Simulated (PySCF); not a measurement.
A geometry optimisation on `C[O+]([GaH2-][Cl])C`.

Computed with PBE0-D3(BJ)/def2-SVP geometry optimisation, gas phase (PySCF 2.14.0). Start geometry: GFN2-xTB. The command runs a driver script over a list of jobs; the input below is this job's line of settings and its coordinates in Å.

Command:
```bash
OMP_NUM_THREADS=1 python probes_run.py task.json out
```

Input:
```
{"job": {"xc": "PBE0", "basis": "def2-SVP", "d3": "d3bj", "grid": 1, "shake": 0.01, "kind": "geom"}, "charge": 0, "multiplicity": 1}
C     -0.964300    -1.041650    -0.608450
O     -0.197880    -0.057310     0.051320
C     -0.837620     1.206190     0.181920
Ga     1.920300    -0.272850     0.547070
Cl     2.852270     0.691390    -1.027940
H     -1.895800    -1.221720    -0.039240
H     -1.246140    -0.674720    -1.615710
H     -0.362300    -1.913740    -0.692800
H     -1.724530     1.130160     0.820000
H     -0.099490     1.857610     0.698820
H     -1.077070     1.622620    -0.780910
H      1.876560    -1.828310     0.557810
H      1.761820     0.485460     1.897800
```

Output:
```
step   0  E = -2540.25143335  max force = 0.031707
step   1  E = -2540.25956744  max force = 0.008482
step   2  E = -2540.26004996  max force = 0.004254
step   3  E = -2540.26023745  max force = 0.002850
step   4  E = -2540.26032273  max force = 0.003326
step   5  E = -2540.26055393  max force = 0.005759
step   6  E = -2540.26090227  max force = 0.009203
step   7  E = -2540.26154279  max force = 0.007483
step   8  E = -2540.26153120  max force = 0.010505
step   9  E = -2540.26200239  max force = 0.007361
step  10  E = -2540.26233744  max force = 0.001270
step  11  E = -2540.26239875  max force = 0.000775
step  12  E = -2540.26239953  max force = 0.000671
step  13  E = -2540.26239426  max force = 0.000869
step  14  E = -2540.26239421  max force = 0.000645
step  15  E = -2540.26239774  max force = 0.000444
optimisation converged
```

Energies in Eh; «max force» is the largest Cartesian gradient component in Eh/bohr.

**Question.** At which steps does the energy rise by more than 1e-5 Eh?

**Answer.** At step 8 (+0.01 mEh).

**Question.** How much energy does the optimisation release, in eV?

**Answer.** E(step 0) − E(last step) = 0.010964 Eh, which is 0.298 eV.

Main results: final energy -2540.26240 Eh after 15 steps; dipole 4.54 D.

Hardware: one thread, Intel Xeon Platinum 8259CL at 2.50 GHz (x86_64), shared host. Cost: 2.9 min wall, 0.58 GiB resident at most.
Labels such as C1 count atoms from 1, the log's own numbers from 0.
